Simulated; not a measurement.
The gradient vanishes at this geometry of Cl2H4OSi2 (drawn as O[Si]([SiH3])(Cl)Cl).

```xyz
9

O     -0.4525     0.2643    -1.8670
Si     0.2066     0.6686    -0.4343
Si    -0.1940    -1.0468     1.0920
Cl    -0.5929     2.4423     0.2326
Cl     2.2252     0.9945    -0.6554
H     -0.3722     0.8716    -2.6064
H      0.4223    -0.6678     2.3884
H      0.4163    -2.3040     0.5897
H     -1.6589    -1.2228     1.2603
```
Charge 0, spin multiplicity 1.

**Question.** Is this stationary point a minimum or a saddle point for PBE0/def2-TZVP, restricted? Give the evidence from the Hessian.

**Answer.** Minimum. Modes (cm⁻¹): 95, 98, 122, 185, 189, 241, 296, 398, 503, 517, 562, 585 (the lowest ones).
